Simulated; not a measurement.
Frontier orbitals of C2H7CdNO (`C[N](C)[Cd][OH]`).

The species carries charge 0 and has multiplicity 1. Correlated methods include outer-core shells of Cd, which these sets cover unevenly. Cd: def2 effective core potential. The geometry is a stationary point of PBE0-D4/def2-TZVP. It is one conformer, not always the lowest. Basis def2-TZVPP.

Orbital energies of one run (eV). Highest occupied ones, from the top: -8.08, -10.40, -10.76, -11.21, -12.50, -13.07, -14.12, -14.48, -14.90, -15.20, -17.54, -17.54, -17.60, -17.65. Empty: 0.59, 1.30, 1.39, 2.76, 3.75, 4.31.

Task: Which functional gave them?
A. ωB97M-V
B. r2SCAN
C. HSE06 (plane-wave form)
D. BLYP

Result: A. HOMO energies: ωB97M-V -8.08, BLYP -4.53, r2SCAN -4.80, HSE06 -5.42 eV.

Wall-clock time of a run on this molecule: PBE0-D4/def2-TZVP vibrational analysis, 2.7 min. It ran on 4 threads of Arm Neoverse V2. Shared host; development build.
